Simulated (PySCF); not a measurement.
Isomers of C7H13FO, mass 132.095 u with the commonest isotopes. Level of theory: PBE0/pcSseg-1 in PySCF (dipole) on a GFN2-xTB geometry, gas phase. One conformer each, none proved a minimum here; rigid rotors.

Question: Order these by dipole moment, smallest first.
A. `[CH3:1][CH2:2][O:3][CH2:4][CH2:5][C@@H:6]1[CH2:7][C@H:8]1[F:9]` with C1–C2–O3–C4 -179°, C2–O3–C4–C5 -177°, O3–C4–C5–C6 68°, C4–C5–C6–C7 159°
B. `[CH3:1][O:2][CH2:3]/[C:4]([CH3:5])=[CH:6]\[CH2:7][CH2:8][F:9]` with C1–O2–C3–C4 180°, O2–C3–C4–C5 -116°, C4–C6–C7–C8 -139°, C6–C7–C8–F9 -66°
C. `[CH3:1][CH:2]([CH3:3])[C:4]([CH3:5])([CH3:6])[C:7](=[O:8])[F:9]` with C1–C2–C4–C5 -59°, C2–C4–C7–O8 -124°

Answer: A (2.14 D), B (2.84 D), C (3.20 D).

Question: Order these by rotational constant B, largest first.
A. `[CH3:1][CH:2]([CH3:3])[C:4]([CH3:5])([CH3:6])[C:7](=[O:8])[F:9]` with C1–C2–C4–C5 -59°, C2–C4–C7–O8 -124°
B. `[CH3:1][CH2:2][O:3][CH2:4][CH2:5][C@@H:6]1[CH2:7][C@H:8]1[F:9]` with C1–C2–O3–C4 -179°, C2–O3–C4–C5 -177°, O3–C4–C5–C6 68°, C4–C5–C6–C7 159°
C. `[CH3:1][O:2][CH2:3]/[C:4]([CH3:5])=[CH:6]\[CH2:7][CH2:8][F:9]` with C1–O2–C3–C4 180°, O2–C3–C4–C5 -116°, C4–C6–C7–C8 -139°, C6–C7–C8–F9 -66°
D. `[CH3:1][O:2][CH2:3]/[C:4]([CH3:5])=[CH:6]/[C@H:7]([CH3:8])[F:9]` with C1–O2–C3–C4 180°, O2–C3–C4–C5 56°, C4–C6–C7–C8 -90°

Answer: A (1299 MHz), C (852.9 MHz), B (679.0 MHz), D (648.4 MHz).

Question: Order these by rotational constant C, smallest first.
A. `[CH3:1][O:2][CH2:3]/[C:4]([CH3:5])=[CH:6]\[CH2:7][CH2:8][F:9]` with C1–O2–C3–C4 180°, O2–C3–C4–C5 -116°, C4–C6–C7–C8 -139°, C6–C7–C8–F9 -66°
B. `[CH3:1][CH:2]([CH3:3])[C:4]([CH3:5])([CH3:6])[C:7](=[O:8])[F:9]` with C1–C2–C4–C5 -59°, C2–C4–C7–O8 -124°
C. `[CH3:1][CH2:2][O:3][CH2:4][CH2:5][C@@H:6]1[CH2:7][C@H:8]1[F:9]` with C1–C2–O3–C4 -179°, C2–O3–C4–C5 -177°, O3–C4–C5–C6 68°, C4–C5–C6–C7 159°

Answer: C (616.5 MHz), A (644.7 MHz), B (1221 MHz).

```csv
SMILES,point group,Ia (u·Å²),Ib (u·Å²),Ic (u·Å²),κ,μa (D),μb (D),μc (D)
COC/C(C)=C\CCF,C1,239.25,592.57,783.96,-0.72,2.60,0.90,0.72
CC(C)C(C)(C)C(=O)F,C1,241.16,389.01,413.77,-0.82,2.98,1.15,0.26
CCOCC[C@@H]1C[C@H]1F,C1,170.31,744.33,819.81,-0.95,0.92,1.64,1.02
COC/C(C)=C/[C@H](C)F,C1,145.17,779.47,806.14,-0.98,1.95,0.59,0.08
```

Time and hardware: 4 timed runs behind this (PBE0/pcSseg-1 NMR shielding; inputs of 22 atoms) took 37 s to 2.4 min of wall time each, on one thread of AMD EPYC 7B13 or Arm Neoverse N1 (where recorded). Some hosts were shared, so the times are rough.
